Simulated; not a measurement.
Isolated molecules relaxed with PBE0-D4/def2-TZVP; ΔE leaves out vibrations. CCSD(T)/CBS adds triple-zeta CCSD(T) − MP2 to the extrapolated MP2 energy (def2 sets, frozen cores). DFT in def2-TZVPP. B3LYP here is the variant with VWN-RPA as its local correlation; programs differ in this. For Ge outer-core shells are correlated without core-valence functions, which leaves a few kJ/mol of doubt a bond. Scalar relativity is left out up to krypton. Each species was taken in one conformer, which may not be the lowest.

Consider the redistribution: `C[SiH2][SiH](O)Cl` + `OC[NH][GeH3]` → `C[SiH2]NCO` + `O[SiH](Cl)[GeH3]`.

`C[SiH2][SiH](O)Cl`:

```xyz
12

C    -1.787   -0.645    0.140
Si   -0.721    0.883   -0.055
Si    1.521    0.263   -0.269
O     1.937   -0.550    1.096
Cl    1.691   -0.989   -1.915
H    -2.842   -0.374    0.219
H    -1.663   -1.307   -0.719
H    -1.502   -1.195    1.039
H    -0.860    1.794    1.116
H    -1.089    1.647   -1.279
H     2.483    1.364   -0.541
H     2.831   -0.891    1.166
```

`OC[NH][GeH3]`:

Z-matrix (Å, degrees):
```
C
N 1 1.418
O 1 1.426 2 110.9
H 1 1.098 2 108.8 3 120.6
H 1 1.098 2 109.3 3 -121.3
Ge 2 1.850 1 117.8 3 -61.6
H 2 1.011 1 111.6 3 72.3
H 3 0.962 1 108.9 2 174.9
H 6 1.538 2 106.4 1 -165.6
H 6 1.536 2 105.5 1 -47.4
H 6 1.541 2 114.6 1 73.8
```

`C[SiH2]NCO`:

Cartesian coordinates in Å:
```
C 0.981 1.457 -1.355
Si -0.494 0.960 -0.321
N -0.164 -0.161 0.944
C 0.019 -1.568 0.771
O -0.862 -2.339 1.552
H 1.433 0.587 -1.837
H 1.746 1.940 -0.742
H 0.681 2.159 -2.139
H -1.501 0.327 -1.219
H -1.071 2.171 0.323
H 0.066 0.171 1.868
H -0.101 -1.795 -0.298
H 1.018 -1.900 1.073
H -1.751 -2.010 1.381
```

`O[SiH](Cl)[GeH3]`:

Cartesian coordinates in Å:
```
O -1.339 -1.568 -0.293
Si -0.677 -0.403 0.650
Cl 0.439 -1.248 2.169
Ge 0.788 1.037 -0.553
H -0.751 -2.156 -0.770
H -1.824 0.291 1.273
H 0.027 1.799 -1.651
H 1.893 0.198 -1.220
H 1.444 2.051 0.395
```

```tsv
level	ΔE (kcal/mol)	difference from CCSD(T)/CBS
PBE-D4	-15.0	0.7
r2SCAN-D4	-16.3	-0.6
PBE0-D4	-15.5	0.2
B3LYP-D4	-15.9	-0.2
ωB97X-V	-15.1	0.6
ωB97M-V	-16.7	-1.0
B2PLYP	-16.1	-0.4
PBE	-15.4	0.3
r2SCAN	-16.4	-0.7
PBE0	-15.8	-0.1
B3LYP	-16.5	-0.8
HF/def2-TZVPP	-15.9	-0.2
MP2/def2-TZVPP	-15.5	0.2
SCS-MP2/def2-TZVPP	-15.1	0.6
CCSD/def2-TZVPP	-15.3	0.4
CCSD(T)/def2-TZVPP	-15.0	0.7
HF/def2-QZVPP	-16.2	-0.5
MP2/def2-QZVPP	-16.1	-0.4
SCS-MP2/def2-QZVPP	-15.5	0.2
HF/CBS(def2)	-16.2	-0.5
MP2/CBS(def2)	-16.3	-0.6
CCSD/CBS(def2)	-16.0	-0.3
CCSD(T)/CBS	-15.7	0
```

Largest T1 diagnostic among the species: 0.012.

CCSD(T)/CBS has its own doubt, a few kJ/mol and more with outer-core shells, so smaller differences from it don't rank the levels.

Wall times of runs on species here (9 to 14 atoms): PBE-D4/def2-TZVPP single point (4 runs), 2.1 to 3.1 s each; r2SCAN-D4/def2-TZVPP single point (4 runs), 3.1 to 6.5 s each; wB97X-V/def2-TZVPP single point (4 runs), 5.5 to 11 s each; B97M-V/def2-TZVPP single point, 12 s; PBE0-D4/def2-TZVP relaxation (4 runs), 24 to 44 s each; PBE0-D4/def2-TZVP vibrational analysis, 3.2 min. They ran on 4 threads of various Arm Neoverse and Intel Xeon processors. The hosts were shared, so the times are rough. The program was a development build.
